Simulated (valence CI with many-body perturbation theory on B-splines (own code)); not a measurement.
## E1 line list for Ac LXXVI

Calculated by relativistic CI+MBPT: four valence electrons over a frozen Dirac-Fock core [Ne], a basis of 11 s, 11 p, 9 d, 7 f, 5 g, 2 h, 1 i functions for each j, with the one-electron correlation potential Σ1 (screened to all orders), the two-electron term Σ2, the three-electron term Σ3, Breit, model QED; selected single and double excitations, second order for the rest (own B-spline code, finite nucleus).

No measured spectrum was set against this ion. As an estimate, large intervals hold to a few tenths of a per cent, small ones and those within an open d or f shell to about a per cent.

Lines 51 to 100 of 275 in falling wavelength, among levels below 2609.3 eV, chosen from the strongest by gf and those to the six lowest levels. Wavelengths and rates use the calculated energies. Electric multipoles are in the length gauge, E1 and E2 with the static RPA response of the core. Weak lines are less certain than strong ones. Lines between different terms over intervals too small for the method are left out, as are lines whose strength nearly cancels. The highest levels of a list are the least certain.

Levels are named by their leading jj configuration (3d3/2^4 stands for four electrons in 3d with j = 3/2), which in mixed levels can hold well under half, so a name can repeat and another be missing. Letters in brackets count levels of one name in rising energy.

```tsv
λ vac (Å)	Upper	Lower	A (s⁻¹)	S (a.u.)
47.24	(3s 3p1/2 3p3/2 3d3/2) J=2 [a]	(3s 3p1/2 3p3/2^2) J=2 [a]	1.90e+10	4.94e-03
47.22	(3s 3p1/2^2 3d3/2) J=2	(3s 3p1/2^2 3p3/2) J=1	1.56e+10	4.05e-03
47.10	(3s 3p1/2 3p3/2 3d5/2) J=4 [c]	(3s^2 3p3/2 3d5/2) J=4	3.12e+10	1.45e-02
46.94	(3s 3p1/2 3p3/2 3d3/2) J=2 [d]	(3s^2 3p3/2 3d3/2) J=3	5.30e+10	1.35e-02
46.89	(3s 3p1/2 3p3/2 3d3/2) J=2 [b]	(3s 3p1/2 3p3/2^2) J=2 [b]	3.82e+10	9.72e-03
46.71	(3s 3p1/2 3d3/2^2) J=2 [a]	(3s 3p1/2 3p3/2 3d3/2) J=3 [a]	5.25e+10	1.32e-02
46.45	(3s^2 3p1/2 3d3/2) J=2	(3s^2 3p1/2 3p3/2) J=2	1.78e+10	4.41e-03
45.98	(3p1/2^2 3p3/2^2) J=2	(3s 3p1/2 3p3/2^2) J=3	1.14e+11	2.72e-02
45.86	(3p1/2^2 3p3/2 3d3/2) J=3	(3s 3p1/2 3p3/2 3d3/2) J=4	1.16e+11	3.88e-02
45.14	(3s 3p1/2 3d3/2^2) J=3	(3s 3p1/2 3p3/2 3d3/2) J=2 [b]	1.37e+10	4.37e-03
44.58	(3s^2 3p1/2 3d3/2) J=2	(3s^2 3p1/2 3p3/2) J=1	2.40e+08	5.25e-05
44.46	(3s 3p1/2 3d3/2^2) J=2 [b]	(3p1/2^2 3p3/2^2) J=2	2.67e+10	5.80e-03
44.39	(3p1/2^2 3p3/2 3d3/2) J=1	(3p1/2^2 3p3/2^2) J=2	1.18e+11	1.53e-02
43.66	(3s 3p1/2^2 3d3/2) J=1	(3s 3p1/2^2 3p3/2) J=2	9.90e+09	1.22e-03
42.22	(3s 3p1/2^2 3d3/2) J=2	(3s 3p1/2^2 3p3/2) J=2	1.60e+10	2.98e-03
42.19	(3s 3p1/2 3d3/2^2) J=2 [b]	(3s 3p1/2 3p3/2 3d3/2) J=3 [a]	3.27e+10	6.05e-03
37.76	(3s^2 3p1/2 3d3/2) J=1	(3s^2 3p1/2 3p3/2) J=2	1.37e+10	1.09e-03
36.52	(3s^2 3p1/2 3d3/2) J=1	(3s^2 3p1/2 3p3/2) J=1	2.77e+09	1.99e-04
30.69	(3s 3p1/2^2 3d5/2) J=2	(3s^2 3p1/2 3d3/2) J=1	5.01e+10	3.57e-03
28.17	(3s 3p1/2 3p3/2 3d5/2) J=1 [a]	(3s 3p1/2 3p3/2^2) J=1 [b]	9.21e+10	3.05e-03
27.72	(3s 3p1/2^2 3d5/2) J=3	(3s^2 3p1/2 3d3/2) J=2	4.47e+09	3.29e-04
26.78	(3s 3p1/2 3p3/2 3d5/2) J=1 [b]	(3s 3p1/2 3p3/2^2) J=1 [b]	1.12e+11	3.19e-03
26.65	(3s 3p1/2^2 3d5/2) J=2	(3s^2 3p1/2 3d3/2) J=2	2.14e+07	1.00e-06
26.56	(3s 3p1/2 3p3/2 3d5/2) J=2 [b]	(3s 3p1/2 3p3/2^2) J=2 [b]	1.95e+11	9.04e-03
26.08	(3s 3p1/2 3p3/2 3d5/2) J=3 [c]	(3s 3p1/2 3p3/2^2) J=2 [b]	7.96e+10	4.87e-03
26.03	(3s 3p1/2 3p3/2 3d5/2) J=1 [a]	(3s 3p1/2 3p3/2^2) J=0	1.90e+11	4.97e-03
25.90	(3s 3p1/2 3p3/2 3d5/2) J=1 [c]	(3s 3p1/2 3p3/2^2) J=1 [b]	1.99e+11	5.12e-03
25.89	(3s^2 3p3/2 3d5/2) J=2	(3s^2 3p3/2^2) J=2	4.84e+11	2.07e-02
25.84	(3s^2 3d3/2 3d5/2) J=3	(3s^2 3p3/2 3d3/2) J=2	6.35e+11	3.78e-02
25.76	(3s 3p1/2^2 3d5/2) J=2	(3s 3p1/2^2 3p3/2) J=1	4.71e+11	1.99e-02
25.72	(3s 3p1/2 3p3/2 3d5/2) J=0	(3s 3p1/2 3p3/2^2) J=1 [b]	8.25e+11	6.93e-03
25.66	(3s^2 3p1/2 3d5/2) J=2	(3s^2 3p1/2 3p3/2) J=2	1.04e+11	4.34e-03
25.52	(3s^2 3p1/2 3d5/2) J=3	(3s^2 3p1/2 3p3/2) J=2	6.30e+11	3.62e-02
25.51	(3s 3p1/2 3p3/2 3d5/2) J=2 [a]	(3s 3p1/2 3p3/2^2) J=2 [a]	4.77e+11	1.95e-02
25.50	(3s 3p1/2 3p3/2 3d5/2) J=3 [b]	(3s 3p1/2 3p3/2^2) J=3	5.14e+11	2.95e-02
25.24	(3s 3p1/2 3p3/2 3d5/2) J=4 [b]	(3s 3p1/2 3p3/2^2) J=3	4.74e+11	3.39e-02
25.21	(3s^2 3d3/2 3d5/2) J=3	(3s^2 3p3/2 3d3/2) J=3	1.04e+11	5.76e-03
25.19	(3s 3p1/2 3p3/2 3d5/2) J=2 [d]	(3s 3p1/2 3p3/2^2) J=1 [b]	8.70e+11	3.43e-02
25.18	(3s^2 3d3/2 3d5/2) J=2	(3s^2 3p3/2 3d3/2) J=2	3.06e+11	1.20e-02
25.17	(3s^2 3p3/2 3d5/2) J=1	(3s^2 3p3/2^2) J=0	8.05e+11	1.90e-02
25.12	(3s^2 3d3/2 3d5/2) J=2	(3s^2 3p3/2 3d3/2) J=1	5.34e+11	2.09e-02
25.08	(3s 3p1/2^2 3d5/2) J=3	(3s 3p1/2^2 3p3/2) J=2	5.92e+11	3.22e-02
25.08	(3s^2 3p1/2 3d5/2) J=2	(3s^2 3p1/2 3p3/2) J=1	7.44e+11	2.90e-02
25.04	(3s 3p1/2 3p3/2 3d5/2) J=1 [c]	(3s 3p1/2 3p3/2^2) J=1 [a]	5.96e+11	1.39e-02
25.01	(3s 3p1/2 3p3/2 3d5/2) J=2 [b]	(3s 3p1/2 3p3/2^2) J=3	1.89e+11	7.29e-03
24.99	(3s 3p1/2 3p3/2 3d5/2) J=2 [c]	(3s 3p1/2 3p3/2^2) J=1 [a]	7.62e+11	2.94e-02
24.92	(3s 3p1/2 3p3/2 3d5/2) J=3 [a]	(3s 3p1/2 3p3/2^2) J=2 [a]	9.22e+11	4.93e-02
24.88	(3s^2 3d3/2 3d5/2) J=1	(3s^2 3p3/2 3d3/2) J=0	4.16e+11	9.49e-03
24.85	(3s 3p1/2 3p3/2 3d5/2) J=2 [c]	(3s 3p1/2 3p3/2^2) J=2 [b]	2.89e+11	1.10e-02
24.85	(3s 3p1/2 3p3/2 3d5/2) J=3 [d]	(3s 3p1/2 3p3/2^2) J=2 [b]	9.13e+11	4.84e-02
```

Timing: the calculation behind this took 2.4 min (wall time) on one thread of Intel Xeon 6975P-C (Granite Rapids). The host was shared, so the time is rough.
